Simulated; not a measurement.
Reactions of C3H7NSi (`C=C[SiH]1CN1`).

Isolated molecules relaxed with PBE0-D4/def2-TZVP; ΔE leaves out vibrations. CCSD(T)/CBS adds triple-zeta CCSD(T) − MP2 to the extrapolated MP2 energy (def2 sets, frozen cores). This one scheme is used for every species. Functionals use def2-TZVPP. For Ge, Se outer-core shells are correlated without core-valence functions, which leaves a few kJ/mol of doubt a bond. Scalar relativity is left out up to krypton. Each species was taken in one conformer, which may not be the lowest.

```tsv
reaction	ωB97X-V (kJ/mol)	r2SCAN-D4 (kJ/mol)
`C=C[SiH]1CN1` + `ClB[SeH]` → `Cl[SiH]1CN1` + `C=CB[SeH]`	-39	-40
`C=C[SiH]1CN1` + H₂ → `C1N[SiH2]1` + `C=C`	-18	-11
`C=C[SiH]1CN1` + `OBCl` → `O[SiH]1CN1` + `C=CBCl`	12	14
`C=C[SiH]1CN1` + `SC[NH][GeH3]` → `SC[SiH]1CN1` + `C=C[NH][GeH3]`	-32	-36
`C=C[SiH]1CN1` + H–F → `C=CF` + `C1N[SiH2]1`	62	64
`C=C[SiH]1CN1` + `CC1[SiH2]B1F` → `C[SiH]1CN1` + `C=CC1[SiH2]B1F`	-20	-26
`C=C[SiH]1CN1` + `C[NH][GeH3]` → `[GeH3][SiH]1CN1` + `C=CNC`	7	-4
```

Q: Give the CCSD(T)/CBS values in the same order. (Estimate.)

A: the program gave: -40, -15, 11, -27, 81, -21, 14 kJ/mol.

Largest T1 diagnostic: 0.014, for `C=CC1[SiH2]B1F`.

Wall times of runs on species here (2 to 12 atoms): PBE0-D4/def2-TZVPP single point (21 runs), 0.05 to 4 s each; PBE0-D4/def2-TZVP vibrational analysis (15 runs), 0.15 s to 2.8 min each. They ran on 2 to 4 threads of various AMD EPYC, Arm Neoverse and Intel Xeon processors (where recorded). Some hosts were shared, so the times are rough. The program was a development build.
